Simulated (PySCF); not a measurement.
**AtF: frontier orbitals**

B2PLYP at R = 2.006 Å; PySCF, scalar-relativistic core potentials, basis sets At def2-TZVPP with ECP60, F def2-TZVPP. State: ¹Σ⁺ (singlet), closed shell. Only the outer orbitals are listed, counted within each symmetry, core potentials removing the inner ones.

```json
{"orbital": "5σ", "occ.": "2", "ε (eV)": "-35.73", "on At (%)": "6", "main shells (%)": "93 F s"}
{"orbital": "6σ", "occ.": "2", "ε (eV)": "-23.47", "on At (%)": "92", "main shells (%)": "92 At s"}
{"orbital": "7σ", "occ.": "2", "ε (eV)": "-14.13", "on At (%)": "28", "main shells (%)": "71 F p, 22 At p"}
{"orbital": "3π", "occ.": "2", "ε (eV)": "-13.92", "on At (%)": "7", "main shells (%)": "92 F p"}
{"orbital": "3π", "occ.": "2", "ε (eV)": "-13.92", "on At (%)": "7", "main shells (%)": "92 F p"}
{"orbital": "4π", "occ.": "2", "ε (eV)": "-8.72", "on At (%)": "95", "main shells (%)": "94 At p"}
{"orbital": "4π", "occ.": "2", "ε (eV)": "-8.72", "on At (%)": "95", "main shells (%)": "94 At p"}
{"orbital": "8σ", "occ.": "0", "ε (eV)": "-2.32", "on At (%)": "89", "main shells (%)": "81 At p, 14 F p"}
{"orbital": "5π", "occ.": "0", "ε (eV)": "4.98", "on At (%)": "101", "main shells (%)": "100 At p"}
{"orbital": "5π", "occ.": "0", "ε (eV)": "4.98", "on At (%)": "101", "main shells (%)": "100 At p"}
```

**Question.** Which are the highest filled and the lowest empty level, where do they sit, and how wide is the gap?

**Answer.** Highest filled 4π at -8.72 eV (in %: 94 At p); lowest empty 8σ at -2.32 eV (in %: 81 At p, 14 F p); the gap at B2PLYP is 6.40 eV.

| Quantity | Value |
| --- | --- |
| bond order (Mayer) | 0.81 |
| ⟨S²⟩ | 0.000 |
| charge on At (Mulliken, basis-dependent) | 0.42 |
| charge on At (Löwdin, basis-dependent) | 0.39 |
| dipole moment (positive dipole means At(−)F(+)) | -2.85 D |

Shares are Mulliken populations and can fall outside 0 to 100 %.

Correlated steps freeze 5 core orbitals. These are scalar-relativistic numbers at best; spin–orbit coupling would shift them, the dissociation energy most. B2PLYP dipoles, levels and charges come from its SCF part alone.
